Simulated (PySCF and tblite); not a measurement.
Values are calculated unless marked as measured or tabulated.
C₅H₇F₃O₂, numbered as in [F:1][C:2]([F:3])([F:4])[C@@H:5]1[CH2:6][CH2:7][O:8][CH2:9][O:10]1.

Search: ETKDG, MMFF94s, GFN2-xTB, 60 starts; geometries at GFN2-xTB. Free energies are PBE0-D3(BJ)/pcSseg-1 (IEF-PCM, methanol) single points with GFN2-xTB rigid-rotor and vibrational terms (modes under about 100 cm⁻¹ blended into free rotors). Symmetry numbers and mirror images are counted. Conformers within 2.5 kcal/mol (GFN2-xTB free energy) were kept, 2 at most. Couplings: B3LYP/6-31G* with pcJ-1 on H, F (gas phase; spin-dipole term only for pairs with B, N, F, Si or P). Couplings are for ¹⁹F, ¹H. H–H couplings come out 0.1 to 0.9 Hz lower than with pcJ-1 on all atoms. Of two unlike H on one atom, a is the less shielded (PBE0/pcSseg-1 (IEF-PCM, methanol)). Codes: tblite and PySCF.

The 6-ring runs over atoms 5–6–7–8–9–10.

| conformer | shape | weight % |
| --- | --- | --- |
| 1 | 6-ring chair (all substituents equatorial) | 98.6 |
| 2 | 6-ring chair (C2 axial) | 1.4 |

Dihedral angles along the coupling paths:

```csv
coupling,conformer,dihedral (°)
"³J(H5,H6b)",1,-53
"³J(H5,H6b)",2,42
"³J(H5,H6a)",1,-173
"³J(H5,H6a)",2,-77
"³J(H6b,H7b)",1,54
"³J(H6b,H7b)",2,-49
"³J(H6b,H7a)",1,-68
"³J(H6b,H7a)",2,-170
"³J(H6a,H7b)",1,175
"³J(H6a,H7b)",2,71
"³J(H6a,H7a)",1,54
"³J(H6a,H7a)",2,-50
```

**Question.** What are these vicinal couplings in each conformer, and averaged?

**Answer.** 
| coupling | conformer | dihedral (°) | J (Hz) | average (Hz) |
| --- | --- | --- | --- | --- |
| ³J(H5,H6b) | 1 | -53 | 2.7 | 2.8 |
| ³J(H5,H6b) | 2 | 42 | 8.0 | 2.8 |
| ³J(H5,H6a) | 1 | -173 | 11.1 | 11.0 |
| ³J(H5,H6a) | 2 | -77 | 0.8 | 11.0 |
| ³J(H6b,H7b) | 1 | 54 | 2.6 | 2.6 |
| ³J(H6b,H7b) | 2 | -49 | 6.6 | 2.6 |
| ³J(H6b,H7a) | 1 | -68 | 1.7 | 1.8 |
| ³J(H6b,H7a) | 2 | -170 | 12.8 | 1.8 |
| ³J(H6a,H7b) | 1 | 175 | 11.7 | 11.6 |
| ³J(H6a,H7b) | 2 | 71 | 1.2 | 11.6 |
| ³J(H6a,H7a) | 1 | 54 | 5.1 | 5.1 |
| ³J(H6a,H7a) | 2 | -50 | 3.2 | 5.1 |

For its torsions the set is small; conformers may be missing.


Conformer gaps in pcSseg-1 on xTB geometries can be 2 kcal/mol off for S=O, P=O and other polar bonds.

The run behind this (17 atoms in its input) took 3.3 min (wall time) on one thread of Intel Xeon 6975P-C. The host was shared, so the time is rough.
